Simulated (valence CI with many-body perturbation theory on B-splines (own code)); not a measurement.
## E1 line list for Fm⁶⁶⁺

Calculated by configuration interaction combined with many-body perturbation theory (CI+MBPT): six valence electrons over a frozen Dirac-Fock core [Ar] 3d10, radial functions for each j: 9 s, 9 p, 8 d, 6 f, 3 g, 1 h, with the one-electron correlation potential Σ1, the two-electron term Σ2, the three-electron term Σ3, Breit, model QED; selected CI, second order for the rest, scaled by the run's own slope (own B-spline code, finite nucleus).

No measured spectrum was set against this ion. As an estimate, large intervals hold to a few tenths of a per cent, small ones and those within an open d or f shell to about a per cent. Among the levels kept, up to 690 cm⁻¹ of a level comes from second order outside the variational space, and about a tenth of that is noise between levels of different J, which matters for small intervals.

Lines 1 to 50 of 179 in falling wavelength, among levels below 6208.6 × 10³ cm⁻¹, chosen from the strongest by gf and those to the six lowest levels. Wavelengths and rates use the calculated energies. Electric multipoles are in the length gauge with retardation, E1 and E2 with the static RPA response of the core. Weak lines are less certain than strong ones. Lines between different terms over intervals too small for the method are left out, as are lines whose strength nearly cancels. The highest levels of a list are the least certain.

Levels are named by their leading jj configuration (3d3/2^4 stands for four electrons in 3d with j = 3/2), which in mixed levels can hold well under half, so a name can repeat and another be missing. Letters in brackets count levels of one name in rising energy.

```tsv
λ vac (nm)	Upper	Lower	A (s⁻¹)	log gf	Branch %
230.6	(4s^2 4p1/2^2 4p3/2 4f7/2) J=3	(4s 4p1/2^2 4p3/2^3) J=2	1.56e+03	-5.06	0.0
58.45	(4s 4p1/2^2 4p3/2^3) J=2	(4s^2 4p1/2^2 4p3/2 4f5/2) J=1	3.18e+04	-5.09	0.0
52.18	(4s 4p1/2^2 4p3/2^3) J=2	(4s^2 4p1/2^2 4p3/2 4f5/2) J=2	2.65e+05	-4.27	0.0
42.82	(4s 4p1/2^2 4p3/2^3) J=2	(4s^2 4p1/2^2 4p3/2 4f5/2) J=3	6.63e+04	-5.04	0.0
34.76	(4s^2 4p1/2 4p3/2^2 4d3/2) J=3 [b]	(4s^2 4p1/2^2 4d5/2^2) J=4	5.25e+04	-5.18	0.0
30.72	(4s 4p1/2^2 4p3/2^3) J=1	(4s^2 4p1/2^2 4p3/2 4f5/2) J=1	8.34e+05	-4.45	0.0
28.90	(4s 4p1/2^2 4p3/2^3) J=1	(4s^2 4p1/2^2 4p3/2 4f5/2) J=2	4.93e+06	-3.73	0.0
23.96	(4s^2 4p1/2 4p3/2^2 4d3/2) J=3 [a]	(4s^2 4p1/2^2 4p3/2 4f7/2) J=2	6.30e+04	-5.42	0.0
21.64	(4s^2 4p1/2 4p3/2^2 4d3/2) J=2 [a]	(4s^2 4p1/2^2 4p3/2 4f7/2) J=3	2.48e+05	-5.06	0.0
20.03	(4s^2 4p1/2 4p3/2^2 4d3/2) J=3 [a]	(4s^2 4p1/2^2 4p3/2 4f7/2) J=4	1.95e+05	-5.09	0.0
19.58	(4s^2 4p1/2 4p3/2^2 4d3/2) J=3 [a]	(4s^2 4p1/2^2 4p3/2 4f7/2) J=3	6.28e+05	-4.60	0.0
18.73	(4s^2 4p1/2 4p3/2^2 4d3/2) J=2 [b]	(4s^2 4p1/2^2 4p3/2 4f7/2) J=2	8.56e+05	-4.65	0.0
18.04	(4s 4p1/2^2 4p3/2^3) J=1	(4s^2 4p1/2^2 4d3/2 4d5/2) J=2	1.26e+06	-4.73	0.0
14.78	(4s^2 4p1/2 4p3/2^2 4d3/2) J=2 [a]	(4s^2 4p1/2^2 4p3/2 4f5/2) J=1	7.25e+06	-3.93	0.0
14.72	(4s^2 4p1/2 4p3/2^2 4d3/2) J=1 [a]	(4s^2 4p1/2^2 4p3/2 4f5/2) J=1	1.25e+06	-4.91	0.0
14.63	(4s^2 4p1/2 4p3/2^2 4d3/2) J=3 [a]	(4s^2 4p1/2^2 4p3/2 4f5/2) J=4	4.35e+05	-5.01	0.0
14.34	(4s^2 4p1/2 4p3/2^2 4d3/2) J=2 [a]	(4s^2 4p1/2^2 4p3/2 4f5/2) J=2	1.15e+06	-4.75	0.0
14.29	(4s^2 4p1/2 4p3/2^2 4d3/2) J=1 [a]	(4s^2 4p1/2^2 4p3/2 4f5/2) J=2	3.28e+06	-4.52	0.0
13.79	(4s^2 4p1/2 4p3/2^2 4d3/2) J=4	(4s^2 4p1/2^2 4p3/2 4f5/2) J=4	3.07e+07	-3.10	7.3
13.53	(4s^2 4p1/2 4p3/2^2 4d3/2) J=2 [a]	(4s^2 4p1/2^2 4p3/2 4f5/2) J=3	1.07e+06	-4.83	0.0
13.41	(4s^2 4p1/2 4p3/2^2 4d3/2) J=3 [a]	(4s^2 4p1/2^2 4p3/2 4f5/2) J=2	3.35e+07	-3.20	0.0
12.70	(4s^2 4p1/2 4p3/2^2 4d3/2) J=3 [a]	(4s^2 4p1/2^2 4p3/2 4f5/2) J=3	3.79e+06	-4.19	0.0
12.06	(4s^2 4p1/2 4p3/2^2 4d3/2) J=4	(4s^2 4p1/2^2 4p3/2 4f5/2) J=3	7.73e+07	-2.82	18.2
11.88	(4s^2 4p1/2 4p3/2^2 4d3/2) J=2 [b]	(4s^2 4p1/2^2 4p3/2 4f5/2) J=1	3.43e+07	-3.44	0.0
11.60	(4s^2 4p1/2 4p3/2^2 4d3/2) J=2 [b]	(4s^2 4p1/2^2 4p3/2 4f5/2) J=2	3.06e+07	-3.51	0.0
11.45	(4s^2 4p1/2 4p3/2^2 4d3/2) J=1 [a]	(4s^2 4p1/2^2 4d3/2 4d5/2) J=1	2.19e+06	-4.89	0.0
11.33	(4s^2 4p1/2 4p3/2^2 4d3/2) J=0	(4s^2 4p1/2^2 4d3/2 4d5/2) J=1	3.47e+06	-5.18	0.0
11.10	(4s^2 4p1/2 4p3/2^2 4d3/2) J=3 [b]	(4s^2 4p1/2^2 4p3/2 4f5/2) J=4	6.21e+06	-4.09	0.0
11.06	(4s^2 4p1/2 4p3/2^2 4d3/2) J=2 [b]	(4s^2 4p1/2^2 4p3/2 4f5/2) J=3	3.49e+06	-4.49	0.0
11.04	(4s^2 4p1/2 4p3/2^2 4d3/2) J=2 [a]	(4s^2 4p1/2^2 4d3/2 4d5/2) J=2	3.32e+06	-4.52	0.0
11.01	(4s^2 4p1/2 4p3/2^2 4d3/2) J=1 [a]	(4s^2 4p1/2^2 4d3/2 4d5/2) J=2	3.14e+06	-4.77	0.0
10.95	(4s^2 4p1/2 4p3/2^3) J=2	(4s^2 4p1/2^2 4p3/2 4d5/2) J=1	3.10e+06	-4.55	0.4
10.48	(4s^2 4p1/2 4p3/2^2 4d3/2) J=3 [a]	(4s^2 4p1/2^2 4d3/2 4d5/2) J=2	1.80e+06	-4.68	0.0
10.44	(4s^2 4p1/2 4p3/2^2 4d3/2) J=2 [a]	(4s^2 4p1/2^2 4d3/2 4d5/2) J=3	5.36e+05	-5.36	0.0
10.38	(4s^2 4p1/2 4p3/2^2 4d3/2) J=3 [b]	(4s^2 4p1/2^2 4p3/2 4f5/2) J=2	4.16e+06	-4.33	0.0
10.37	(4s^2 4p1/2 4p3/2^3) J=2	(4s^2 4p1/2^2 4p3/2 4d5/2) J=3	7.20e+05	-5.24	0.1
10.37	(4s^2 4p1/2 4p3/2^2 4d3/2) J=2 [c]	(4s^2 4p1/2^2 4p3/2 4f5/2) J=1	1.83e+07	-3.83	0.0
10.15	(4s^2 4p1/2 4p3/2^2 4d3/2) J=2 [c]	(4s^2 4p1/2^2 4p3/2 4f5/2) J=2	3.49e+06	-4.57	0.0
10.13	(4s^2 4p1/2 4p3/2^2 4d3/2) J=1 [b]	(4s^2 4p1/2^2 4p3/2 4f5/2) J=1	5.08e+06	-4.63	0.0
9.950	(4s^2 4p1/2 4p3/2^2 4d3/2) J=3 [b]	(4s^2 4p1/2^2 4p3/2 4f5/2) J=3	1.30e+07	-3.87	0.0
9.941	(4s^2 4p1/2 4p3/2^2 4d3/2) J=3 [a]	(4s^2 4p1/2^2 4d3/2 4d5/2) J=3	1.05e+06	-4.96	0.0
9.923	(4s^2 4p1/2 4p3/2^2 4d3/2) J=1 [b]	(4s^2 4p1/2^2 4p3/2 4f5/2) J=2	3.83e+06	-4.77	0.0
9.797	(4s^2 4p1/2 4p3/2^2 4d3/2) J=4	(4s^2 4p1/2^2 4d3/2 4d5/2) J=4	3.97e+05	-5.29	0.1
9.735	(4s^2 4p1/2 4p3/2^2 4d3/2) J=2 [c]	(4s^2 4p1/2^2 4p3/2 4f5/2) J=3	2.12e+06	-4.82	0.0
9.654	(4s^2 4p1/2 4p3/2^3) J=1	(4s^2 4p1/2^2 4p3/2 4d5/2) J=2	8.09e+06	-4.47	0.6
9.615	(4s^2 4p1/2^2 4d3/2^2) J=2	(4s^2 4p1/2^2 4p3/2 4d5/2) J=1	3.51e+07	-3.61	0.0
9.544	(4s^2 4p1/2 4p3/2^2 4d3/2) J=4	(4s^2 4p1/2^2 4d3/2 4d5/2) J=3	3.93e+06	-4.32	0.9
9.341	(4s^2 4p1/2 4p3/2^2 4d3/2) J=2 [b]	(4s^2 4p1/2^2 4d3/2 4d5/2) J=2	1.04e+06	-5.17	0.0
9.207	(4s^2 4p1/2 4p3/2^3) J=2	(4s^2 4p1/2^2 4p3/2 4d5/2) J=2	1.46e+07	-4.03	2.0
9.170	(4s^2 4p1/2^2 4d3/2^2) J=2	(4s^2 4p1/2^2 4p3/2 4d5/2) J=3	5.57e+07	-3.45	0.1
```

Time and hardware: the run behind this took 11 min on one thread of Intel Xeon at 2.3 GHz. The host was shared with other jobs, which can slow a run.
